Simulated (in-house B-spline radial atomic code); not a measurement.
Orbital energies and mean radii along the 79-electron series, configuration [Xe] 4f14 5d10 6s1. The effective charge is n√(-2ε), a non-relativistic measure. Computed with a radial B-spline atomic code at the basis-set limit: Dirac-Hartree-Fock, average of the configuration, finite nuclei.

```tsv
ion	Z	energy of 5p3/2 (Eh)	mean radius of 5p3/2 (bohr)	energy of 5d3/2 (Eh)	mean radius of 5d3/2 (bohr)	energy of 5s1/2 (Eh)	mean radius of 5s1/2 (bohr)	energy of 5d5/2 (Eh)	mean radius of 5d5/2 (bohr)	effective charge of 5p3/2
Au	79	-2.559	1.1144	-0.49353	1.536	-4.6845	0.94296	-0.42874	1.6185	11.312
Hg+	80	?	?	?	?	?	?	?	?	?
Tl2+	81	?	?	?	?	?	?	?	?	?
Pb3+	82	-4.6389	1.0088	-2.1745	1.2411	-7.1858	0.86553	-2.071	1.2841	15.23
Bi4+	83	-5.4721	0.977	-2.871	1.1757	-8.1789	0.84159	-2.7514	1.2141	16.541
Po5+	84	-6.3638	0.94702	-3.6252	1.1194	-9.2397	0.81867	-3.4882	1.1544	17.838
At6+	85	-7.3105	0.91883	-4.4343	1.0699	-10.365	0.79675	-4.2785	1.1023	19.119
Rn7+	86	-8.3101	0.8923	-5.296	1.0259	-11.552	0.77582	-5.12	1.0563	20.384
Fr8+	87	-9.3609	0.86732	-6.2088	0.98636	-12.8	0.75581	-6.0111	1.015	21.634
Ra9+	88	-10.461	0.84377	-7.1713	0.95045	-14.108	0.73668	-6.9506	0.97775	22.871
Ac10+	89	-11.611	0.82153	-8.1827	0.91762	-15.476	0.71838	-7.9374	0.94376	24.095
Th11+	90	-12.809	0.8005	-9.2422	0.88743	-16.901	0.70089	-8.9707	0.91259	25.307
Pa12+	91	-14.054	0.78057	-10.349	0.85951	-18.386	0.68411	-10.05	0.88383	26.508
U13+	92	-15.346	0.76166	-11.503	0.83359	-19.929	0.66806	-11.174	0.85717	27.7
Np14+	93	?	?	?	?	?	?	?	?	?
Pu15+	94	-18.069	0.7266	-13.95	0.7868	-23.191	0.63783	-13.556	0.80917	30.058
Am16+	95	-19.5	0.7103	-15.242	0.76558	-24.911	0.62359	-14.814	0.78745	31.225
Cm17+	96	-20.976	0.69475	-16.58	0.7456	-26.691	0.60988	-16.114	0.76702	32.385
Bk18+	97	-22.498	0.6799	-17.963	0.72675	-28.53	0.59669	-17.459	0.74778	33.54
Cf19+	98	-24.066	0.66569	-19.391	0.70892	-30.43	0.58398	-18.846	0.72959	34.689
Es20+	99	-25.679	0.65208	-20.864	0.69202	-32.391	0.57172	-20.276	0.71238	35.832
Fm21+	100	-27.336	0.63903	-22.383	0.67597	-34.414	0.55988	-21.749	0.69605	36.97
Md22+	101	-29.039	0.62651	-23.946	0.66071	-36.5	0.54843	-23.264	0.68053	38.105
No23+	102	-30.787	0.61448	-25.554	0.64617	-38.649	0.53736	-24.822	0.66575	39.235
```

Problem. Fill in the row of Hg+.

Solution. energy of 5p3/2 (Eh): -3.1706; mean radius of 5p3/2 (bohr): 1.0779; energy of 5d3/2 (Eh): -0.97553; mean radius of 5d3/2 (bohr): 1.4139; energy of 5s1/2 (Eh): -5.4264; mean radius of 5s1/2 (bohr): 0.91632; energy of 5d5/2 (Eh): -0.89978; mean radius of 5d5/2 (bohr): 1.4747; effective charge of 5p3/2: 12.591.

Problem. Fill in the row of Tl2+.

Solution. energy of 5p3/2 (Eh): -3.869; mean radius of 5p3/2 (bohr): 1.0425; energy of 5d3/2 (Eh): -1.5403; mean radius of 5d3/2 (bohr): 1.3187; energy of 5s1/2 (Eh): -6.2655; mean radius of 5s1/2 (bohr): 0.89046; energy of 5d5/2 (Eh): -1.4515; mean radius of 5d5/2 (bohr): 1.3685; effective charge of 5p3/2: 13.909.

Problem. Fill in the row of Np14+.

Solution. energy of 5p3/2 (Eh): -16.684; mean radius of 5p3/2 (bohr): 0.74369; energy of 5d3/2 (Eh): -12.703; mean radius of 5d3/2 (bohr): 0.80942; energy of 5s1/2 (Eh): -21.531; mean radius of 5s1/2 (bohr): 0.65262; energy of 5d5/2 (Eh): -12.343; mean radius of 5d5/2 (bohr): 0.83236; effective charge of 5p3/2: 28.883.

Problem. How does the screening of 5p3/2 change?

Solution. Z less the effective charge goes from 67.69 at Z = 79 to 62.77 at Z = 102; as the effective charge is taken from the energy by the non-relativistic formula, relativistic binding enters this too.

Time and hardware: 24 timed runs behind this took 0.74 to 3 s of wall time each (median 1.5 s), on one thread (processor not recorded).
